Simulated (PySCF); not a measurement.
## Ionisation energy of Rn by level of theory

Rn [Rn] → Rn⁺ [Xe] 4f14 5d10 6s2 6p5 [6p1/2^2 6p3/2^3, M_J = 3/2], as a difference of total energies. Computed with PySCF 2.14 in x2c-TZVPall-2c, with the two-component X2C-1e Hamiltonian. Correlated levels: [Kr] 4d10 4f14 frozen; the 24 highest virtual spinors dropped. "Screened" scales the spin-orbit matrix elements by Boettger's factors to mimic the two-electron term; Breit and QED terms are absent.

```json
{"method": "GHF (spin-free)", "ionisation energy (eV)": "10.851", "error (eV)": "+0.103"}
{"method": "GMP2 (spin-free)", "ionisation energy (eV)": "11.630", "error (eV)": "+0.882"}
{"method": "GHF (screened spin-orbit)", "ionisation energy (eV)": "9.759", "error (eV)": "-0.989"}
{"method": "GMP2 (screened spin-orbit)", "ionisation energy (eV)": "10.575", "error (eV)": "-0.173"}
```

Reference: 10.748 eV (measured; NIST Atomic Spectra Database, ionization energies).

The spin-free rows lack the spin-orbit shift.

Errors of the correlated levels include the incompleteness of this basis and the frozen core.
